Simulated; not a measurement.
Reactions of BClFH2N, SMILES `NB(F)Cl`.

Program: an electronic-structure code. Geometries: PBE0-D4/def2-TZVP. ΔE: electronic, gas phase. CCSD(T)/CBS is the MP2 limit (def2-TZVPP, def2-QZVPP) plus CCSD(T) − MP2 in def2-TZVPP, frozen cores. This one scheme is used for every species, atoms too. DFT in def2-TZVPP. Open shells (•) are unrestricted, without spin–orbit coupling. Spin–orbit coupling would lower the free atoms: a little for B, Cl, F. def2 core potentials past Kr. For Br, Ge, Hf, Se outer-core shells are correlated without core-valence functions, so the limit isn't a true one: a few kJ/mol of doubt a bond, and 10 to 20 or more in all where bonds break to atoms. Scalar relativity is left out up to krypton. One conformer a species, not always the lowest.

```
                                                                       reaction  ωB97X-V (kJ/mol)  B2PLYP (kJ/mol)  CCSD(T)/CBS(def2) (kJ/mol)
                                  `NB(F)Cl` + `O[SiH3]` → `FB(Cl)O[SiH3]` + NH₃               -12              -12                         -14
                      `NB(F)Cl` + `N#C[SiH](F)Cl` → `N#CB(F)Cl` + `N[SiH](F)Cl`                46               46                          46
`NB(F)Cl` + `[F][Hf]([F])([F])[SeH]` → `FB(Cl)[SeH]` + `[NH2][Hf]([F])([F])[F]`                93               96                          93
                              `NB(F)Cl` + `[OH][GeH3]` → `NB(F)[O][GeH3]` + HCl               -45              -45                         -47
                                              `NB(F)Cl` + H–F → `FB(F)Cl` + NH₃               -21              -22                         -16
                                          `NB(F)Cl` → B• + Cl• + F• + 2 H• + N•              2405             2383                        2392
                                              `NB(F)Cl` + H₂O → `NB(O)Cl` + H–F                15               16                          12
                  `NB(F)Cl` + `O[SiH]([SiH3])S` → `NB(S)Cl` + `O[SiH](F)[SiH3]`                -6               -8                          -9
                                              `NB(F)Cl` + HBr → `NB(F)Br` + HCl                11               11                           8
                                          `NB(F)Cl` + H₂Se → `NB(F)[SeH]` + HCl                36               36                          31
```

Largest T1 diagnostic: 0.016, for `[NH2][Hf]([F])([F])[F]`.

Wall times of runs on species here (2 to 10 atoms): PBE0-D4/def2-TZVPP single point (24 runs), 0.15 to 5.5 s each on 2 to 4 threads; wB97X-V/def2-TZVPP single point (24 runs), 0.4 to 14 s each on 2 to 4 threads; CCSD(T)/def2-TZVPP single point (24 runs), 0.25 s to 4.3 min each on 2 to 4 threads, plus one NVIDIA H100 GPU for 4 of the runs; MP2/def2-QZVPP single point (13 runs), 4.3 to 41 s each on 2 to 4 threads; PBE0-D4/def2-TZVP relaxation (24 runs), 0.65 s to 7.6 min each on 2 to 4 threads; PBE0-D4/def2-TZVP vibrational analysis (23 runs), 0.8 s to 5 min each on 2 to 4 threads. They ran on various AMD EPYC, Arm Neoverse and Intel Xeon processors (where recorded). Some hosts and some GPUs were shared with other jobs. The program was a development build.
